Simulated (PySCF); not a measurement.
Trends in electronic spectra. Level of theory: TDDFT CAM-B3LYP/def2-SVPD, vertical, gas phase, core orbitals frozen in the response in PySCF. Geometries: GFN2-xTB; one conformer of each isolated species. Triplets are in the Tamm–Dancoff approximation.

Task: Rank by computed S1–T1 gap, highest first.
A. `C=CC/C=C/NC=O`
B. `CCc1sc(=S)sc1Cl`
C. `C(CCl)[Si@H](Cl)CC#N`
D. `C=CC(C=C)NC=O`
E. `C#CC[P@](C)(=S)C=C`
F. `c1(NC)ccoc1C`

Result: A (1.67 eV), D (1.49 eV), F (1.37 eV), C (1.04 eV), E (0.82 eV), B (0.57 eV).

```csv
SMILES,S1−T1 (eV),S1 (eV),T1 (eV),S1 mainly,T1 mainly,f(S1)
C=CC/C=C/NC=O,1.67,5.51,3.84,H-2→L (60%),H→L (82%),0.002
C=CC(C=C)NC=O,1.49,5.81,4.32,H-1→L+2 (67%),H→L (48%),0.001
CNc1ccoc1C,1.37,4.99,3.62,H→L (88%),H→L+1 (78%),0.001
N#CC[Si@@H](Cl)CCCl,1.04,7.42,6.38,H→L+2 (30%),H-4→L+5 (13%),0.000
C#CC[P@](C)(=S)C=C,0.82,5.20,4.38,H-1→L (94%),H-4→L (50%),0.001
CCc1sc(=S)sc1Cl,0.57,2.95,2.38,H-1→L (99%),H→L (92%),0.000
```

H and L stand for HOMO and LUMO. For `C=CC/C=C/NC=O`, `C=CC(C=C)NC=O`, `CNc1ccoc1C`, `N#CC[Si@@H](Cl)CCCl`, `C#CC[P@](C)(=S)C=C` and `CCc1sc(=S)sc1Cl` the leading configurations of S1 and T1 differ. Singlets come from full response and triplets from the Tamm–Dancoff approximation.

Run times: 6 timed runs behind this (TDDFT CAM-B3LYP/def2-SVPD; inputs of 14 to 17 atoms) took 60 s to 2.7 min of wall time each (median 94 s), on one thread of various Arm Neoverse and Intel Xeon processors (where recorded). Some hosts were shared with other jobs, which can slow a run.
